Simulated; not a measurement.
The technetium ion Tc5+, 38 electrons, occupied as [Kr] 4d1 5p1 (not the ground configuration).

All-electron calculation, scalar-relativistic Kohn-Sham, r2SCAN, spin-polarised, spherical densities, finite nucleus; open shells are filled with parallel spins first (spin-orbit coupling, left out, can overturn this in heavy ions); meta-GGA in the generalised Kohn-Sham scheme; Fermi nuclear charge, rms radius 4.4112 fm. Program: a radial shooting solver on a logarithmic mesh with Libxc functionals.

Energy parts (Ry):
total: -8559.48980
kinetic: 8839.32202
electron-nucleus: -20426.76713
Hartree: 3280.57314
exchange-correlation: -252.61783

Orbitals (lengths in bohr, moments of r in powers of bohr; r(max) is where P^2 peaks; r(90%) holds 90 % of the orbital's charge):
[
 {"orbital": "1s up", "occ.": "1", "eigenvalue (Ry)": "-1542.502", "r(max)": "0.02228", "<r^4>": "6.534e-06", "r(90%)": "0.0614"},
 {"orbital": "1s down", "occ.": "1", "eigenvalue (Ry)": "-1542.498", "r(max)": "0.02228", "<r^4>": "6.534e-06", "r(90%)": "0.0614"},
 {"orbital": "2s up", "occ.": "1", "eigenvalue (Ry)": "-225.7080", "r(max)": "0.1261", "<r^4>": "0.001197", "r(90%)": "0.231"},
 {"orbital": "2s down", "occ.": "1", "eigenvalue (Ry)": "-225.6861", "r(max)": "0.1261", "<r^4>": "0.001197", "r(90%)": "0.231"},
 {"orbital": "2p up", "occ.": "3", "eigenvalue (Ry)": "-202.3886", "r(max)": "0.1009", "<r^4>": "0.0008595", "r(90%)": "0.212"},
 {"orbital": "2p down", "occ.": "3", "eigenvalue (Ry)": "-202.3699", "r(max)": "0.1009", "<r^4>": "0.0008593", "r(90%)": "0.212"},
 {"orbital": "3s up", "occ.": "1", "eigenvalue (Ry)": "-44.15957", "r(max)": "0.3715", "<r^4>": "0.05956", "r(90%)": "0.611"},
 {"orbital": "3s down", "occ.": "1", "eigenvalue (Ry)": "-44.14918", "r(max)": "0.3716", "<r^4>": "0.05952", "r(90%)": "0.611"},
 {"orbital": "3p up", "occ.": "3", "eigenvalue (Ry)": "-36.43310", "r(max)": "0.3651", "<r^4>": "0.06542", "r(90%)": "0.626"},
 {"orbital": "3p down", "occ.": "3", "eigenvalue (Ry)": "-36.41930", "r(max)": "0.3652", "<r^4>": "0.06533", "r(90%)": "0.626"},
 {"orbital": "3d up", "occ.": "5", "eigenvalue (Ry)": "-23.97881", "r(max)": "0.3119", "<r^4>": "0.06942", "r(90%)": "0.634"},
 {"orbital": "3d down", "occ.": "5", "eigenvalue (Ry)": "-23.95609", "r(max)": "0.3120", "<r^4>": "0.06921", "r(90%)": "0.634"},
 {"orbital": "4s up", "occ.": "1", "eigenvalue (Ry)": "-10.63848", "r(max)": "0.9388", "<r^4>": "2.075", "r(90%)": "1.48"},
 {"orbital": "4s down", "occ.": "1", "eigenvalue (Ry)": "-10.53428", "r(max)": "0.9375", "<r^4>": "2.072", "r(90%)": "1.48"},
 {"orbital": "4p up", "occ.": "3", "eigenvalue (Ry)": "-8.41869", "r(max)": "1.002", "<r^4>": "2.965", "r(90%)": "1.62"},
 {"orbital": "4p down", "occ.": "3", "eigenvalue (Ry)": "-8.30699", "r(max)": "1.001", "<r^4>": "2.919", "r(90%)": "1.62"},
 {"orbital": "4d up", "occ.": "1", "eigenvalue (Ry)": "-5.12288", "r(max)": "1.157", "<r^4>": "7.043", "r(90%)": "2.02"},
 {"orbital": "4d down", "occ.": "0", "eigenvalue (Ry)": "-4.96933", "r(max)": "1.151", "<r^4>": "6.448", "r(90%)": "1.97"},
 {"orbital": "5p up", "occ.": "1", "eigenvalue (Ry)": "-3.20978", "r(max)": "2.404", "<r^4>": "70.26", "r(90%)": "3.56"}
]

The highest occupied level is 5p up at -43.671 eV. The configuration is held as typed, so some empty levels lie below it. The spin density at the nucleus is -0.6889 e/bohr^3 (1s -0.1675, 2s -0.4727, 3s 0.5200, 4s -0.5688). The electron density at the nucleus is 1.022e+05 e/bohr^3 (large components only). Spin moment in Bohr magnetons: 2. The density falls to 0.001 e/bohr^3 at r = 3.65 bohr. Summed over all electrons, <r^2> = 23.67 bohr^2, which gives a Langevin (diamagnetic) susceptibility term of -18.7 x 10^-6 cm^3/mol.

Timing: the run behind this took 0.18 s of wall time on one thread (processor not recorded).
